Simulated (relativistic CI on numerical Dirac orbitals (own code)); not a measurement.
## One change at a time: Sg⁶⁰⁺

Base calculation: Dirac-Coulomb-Breit CI, KLI orbitals optimised for each configuration, model QED, unscaled Slater integrals.

CI space (outside the closed core [Ar] 3d10): 4s²4p⁶4d¹⁰, 4s²4p⁶4d⁹4f, 4s²4p⁵4d¹⁰4f, 4s4p⁶4d¹⁰4f, 4s²4p⁶4d⁹5s, 4s²4p⁶4d⁹5p, 4s²4p⁶4d⁹5d, 4s²4p⁵4d¹⁰5s, 4s²4p⁶4d⁹5f, 4s²4p⁵4d¹⁰5p, 4s²4p⁶4d⁹5g, 4s²4p⁶4d⁹6s, 4s²4p⁵4d¹⁰5d, 4s4p⁶4d¹⁰5s, 4s²4p⁶4d⁹6p, 4s²4p⁵4d¹⁰5f, 4s²4p⁶4d⁹6d, 4p⁶4d¹⁰4f², 4p⁶4d⁹4f³, 4p⁵4d¹⁰4f³, 4p⁶4d⁹4f²5s, 4p⁶4d⁹4f²5p, 4p⁶4d⁹4f²5d. Double excitations out of closed p, d and f shells are left out; levels of such configurations are missing from the list, as are those of other unlisted configurations, and high levels can miss mixing partners. These lack a partner that the ground configuration has and come out too high: 4s²4p⁵4d¹⁰5s, 4s²4p⁶4d⁹5f, 4s²4p⁵4d¹⁰5p, 4s²4p⁶4d⁹5g, 4s²4p⁶4d⁹6s.

Variants: (1) P86 correlation estimate; (2) Breit term removed; (3) configuration mixing switched off. Shifts of the energy above 4s²4p⁶4d¹⁰ ¹S0, in eV, for the lowest level and the first level of each name with at least 55 % of one term (blank where a level changes its place among those of its configuration and J or its character, or is not in the variant):

```
           Level     Base    Δ(1)    Δ(2)    Δ(3)
  4s²4p⁶4d¹⁰ ¹S0    0.000   0.000   0.000   0.000
4s²4p⁶4d⁹4f ³P°0  347.115  +2.546  +0.663  -0.428
4s²4p⁶4d⁹4f ³P°1  353.414  +2.546  +0.977  -0.431
4s²4p⁶4d⁹4f ³F°3  365.166  +2.546  +1.148  -0.379
4s²4p⁶4d⁹4f ³H°6  390.369  +2.546  +2.645  -0.441
4s²4p⁶4d⁹4f ³F°4  399.130  +2.546  +2.255  -0.368
4s²4p⁶4d⁹4f ³G°5  402.033  +2.546  +2.321  -0.439
4s²4p⁶4d⁹4f ³H°4  469.964  +2.546  +3.182  -0.440
4s²4p⁶4d⁹4f ³G°3  482.508  +2.546  +2.868  -0.434
4s²4p⁶4d⁹4f ¹P°1  523.565  +2.546  +2.698  -0.298
4s²4p⁵4d¹⁰4f ³D1  797.993  +2.764  +3.822  -0.052
4s²4p⁵4d¹⁰4f ³D2  807.142  +2.764  +4.024  -0.176
4s²4p⁵4d¹⁰4f ³G5  837.212  +2.764  +5.339  -0.311
4s²4p⁵4d¹⁰4f ³F4  848.307  +2.764  +5.106  -0.349
```

At this charge energies of transitions that change n are usually good to better than 1 %, and those within a shell (Δn = 0) to a few per cent.

Ionisation energy from the two ground configurations alone: base 4094.56 eV; P86 correlation estimate 4097.01 eV; Breit term removed 4097.82 eV. The NIST ASD value (theoretical) is 4095 eV.

LS names give the leading component of a level, which can be under half, so a name can repeat, a term be missing and a line seem to break the LS rules.

Time and hardware: 4 timed runs behind this needed 1.8 to 3.7 s of wall time each, on one thread of Arm Neoverse V2. The hosts were shared with other jobs, which can slow a run.
